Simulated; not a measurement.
Program: an electronic-structure code. Geometries: PBE0-D4/def2-TZVP. ΔE: electronic, gas phase. CBS: MP2 limit from def2 TZ/QZ plus the TZ coupled-cluster correction, frozen cores. DFT in def2-TZVPP. For Br outer-core shells are correlated without core-valence functions, which leaves a few kJ/mol of doubt a bond. Scalar relativity is left out up to krypton.

Consider the redistribution: `[Cl][Zn][Br]` + `FC1C[SiH2][SiH2]1` → `[F][Zn][Br]` + `ClC1C[SiH2][SiH2]1`.

```json
{"level": "LDA (SPW92)", "ΔE (kJ/mol)": "37.2", "difference from CCSD(T)/CBS": "9.9"}
{"level": "r2SCAN-D4", "ΔE (kJ/mol)": "37.9", "difference from CCSD(T)/CBS": "10.6"}
{"level": "ωB97M-V", "ΔE (kJ/mol)": "37.4", "difference from CCSD(T)/CBS": "10.1"}
{"level": "PBE-QIDH", "ΔE (kJ/mol)": "34.2", "difference from CCSD(T)/CBS": "6.9"}
{"level": "PBE", "ΔE (kJ/mol)": "35.7", "difference from CCSD(T)/CBS": "8.4"}
{"level": "revPBE", "ΔE (kJ/mol)": "36.7", "difference from CCSD(T)/CBS": "9.4"}
{"level": "BLYP", "ΔE (kJ/mol)": "38.3", "difference from CCSD(T)/CBS": "11.0"}
{"level": "BHLYP", "ΔE (kJ/mol)": "48.9", "difference from CCSD(T)/CBS": "21.6"}
{"level": "LC-ωPBE", "ΔE (kJ/mol)": "37.0", "difference from CCSD(T)/CBS": "9.7"}
{"level": "MP2/def2-SVP", "ΔE (kJ/mol)": "27.3", "difference from CCSD(T)/CBS": "0.0"}
{"level": "CCSD(T)/def2-SVP", "ΔE (kJ/mol)": "35.8", "difference from CCSD(T)/CBS": "8.5"}
{"level": "HF/def2-TZVPP", "ΔE (kJ/mol)": "59.0", "difference from CCSD(T)/CBS": "31.7"}
{"level": "SCS-MP2/def2-TZVPP", "ΔE (kJ/mol)": "24.2", "difference from CCSD(T)/CBS": "-3.1"}
{"level": "CCSD(T)/def2-TZVPP", "ΔE (kJ/mol)": "30.4", "difference from CCSD(T)/CBS": "3.1"}
{"level": "SCS-MP2/def2-QZVPP", "ΔE (kJ/mol)": "20.9", "difference from CCSD(T)/CBS": "-6.4"}
{"level": "CCSD/CBS(def2)", "ΔE (kJ/mol)": "31.3", "difference from CCSD(T)/CBS": "4.0"}
{"level": "CCSD(T)/CBS", "ΔE (kJ/mol)": "27.3", "difference from CCSD(T)/CBS": "0"}
```

Largest T1 diagnostic among the species: 0.014.

The D4 term adds −7.2 kJ/mol with B3LYP and −3.7 kJ/mol with PBE0; it sums over pairs of atoms, weighted by their polarisabilities, and B3LYP, whose exchange is more repulsive, gets the larger term. In def2-TZVPP, CCSD(T) changes the Hartree–Fock value by −28.6 kJ/mol (the triples alone add −4.0 kJ/mol) and MP2 by −39.5 kJ/mol.

B3LYP here is the variant with VWN-RPA as its local correlation; programs differ in this.

Wall times of runs on species here (3 to 12 atoms): LC-wPBE/def2-TZVPP single point (4 runs), 1.2 to 3.2 s each; r2SCAN-D4/def2-TZVPP single point (4 runs), 2.4 to 6.5 s each; B97M-V/def2-TZVPP single point (4 runs), 3.6 to 11 s each; wB97M-V/def2-TZVPP single point (4 runs), 4.7 to 15 s each; MP2/def2-QZVPP single point (2 runs), 24 to 29 s each; CCSD(T)/def2-TZVPP single point (2 runs), 2.6 to 3.2 min each. They ran on 4 threads of Arm Neoverse V1 or Arm Neoverse V2 (where recorded). Some hosts were shared, and the program was a development build.
